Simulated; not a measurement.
Ionisation ladder of bromine, from Br XXIII to Br XXXV. Each ion is in the ground configuration listed by NIST, and IE = E(next ion) - E(this ion), with E = 0 for the bare nucleus. Method: scalar-relativistic Kohn-Sham, PBEsol, spin-polarised, spherical densities, finite nucleus; open shells are filled with parallel spins first; Fermi nuclear charge, rms radius 4.1629 fm; computed with a radial shooting solver on a logarithmic mesh with Libxc functionals.

| species | configuration | E (hartree) | IE, Delta-SCF (eV) | -e(HOMO) (eV) | HOMO | <r> HOMO (bohr) | IE, NIST (eV) | kind | error (eV) |
|---|---|---|---|---|---|---|---|---|---|
| Br XXIII | [Ne] 3s2 3p1 | -2303.66922 | 963.95 | 940.65 | 3p up | 0.455 | 963 | semi-emp. | +1.0 |
| Br XXIV | [Ne] 3s2 | -2268.24458 | 1069.4 | 1048.4 | 3s | 0.462 | 1071 | semi-emp. | -1.2 |
| Br XXV | [Ne] 3s1 | -2228.94589 | 1121.4 | 1100.2 | 3s up | 0.458 | 1119.2 | semi-emp. | +2.2 |
| Br XXVI | [Ne] | -2187.73570 | 2745.2 | 2678.0 | 2p | 0.162 | 2731 | semi-emp. | +13.8 |
| Br XXVII | [He] 2s2 2p5 | -2086.85237 | 2880.8 | 2813.6 | 2p down | 0.160 | 2869 | semi-emp. | +11.8 |
| Br XXVIII | [He] 2s2 2p4 | -1980.98443 | 3015.0 | 2948.9 | 2p down | 0.158 | 3021 | semi-emp. | -6.0 |
| Br XXIX | [He] 2s2 2p3 | -1870.18390 | 3200.9 | 3129.1 | 2p up | 0.155 | 3169 | semi-emp. | +31.9 |
| Br XXX | [He] 2s2 2p2 | -1752.55472 | 3345.3 | 3273.6 | 2p up | 0.153 | 3361 | semi-emp. | -15.7 |
| Br XXXI | [He] 2s2 2p1 | -1629.61651 | 3488.0 | 3417.7 | 2p up | 0.151 | 3523 | semi-emp. | -35.1 |
| Br XXXII | [He] 2s2 | -1501.43379 | 3731.6 | 3678.6 | 2s | 0.175 | 3735 | semi-emp. | -3.4 |
| Br XXXIII | [He] 2s1 | -1364.29859 | 3871.2 | 3817.7 | 2s up | 0.174 | 3869.0 | theory | +2.2 |
| Br XXXIV | [He] | -1222.03427 | 16324.0 | 16105.7 | 1s | 0.0424 | 16317.0 | theory | +7.0 |
| Br XXXV | 1s1 | -622.13679 | 16929.2 | 16707.2 | 1s up | 0.0420 | 16937.1 | theory | -7.9 |

Reference values: NIST Atomic Spectra Database (exp. = measured, semi-emp. = semi-empirical, theory = theoretical value adopted there). Errors are taken from the NIST values before rounding. The ionisation energy per charge of the ion left behind rises most, in proportion, at Br XXXIV ([He]), from 117.31 to 480.12 eV. Against the entries that are not theoretical the mean signed error is 0.0 % and the largest +1.0 %. Open shells are spherical and high-spin; term and fine-structure splittings are not resolved.

Timing: 13 timed runs behind this took 0.03 to 0.11 s of wall time each (median 0.07 s), on one thread (processor not recorded).
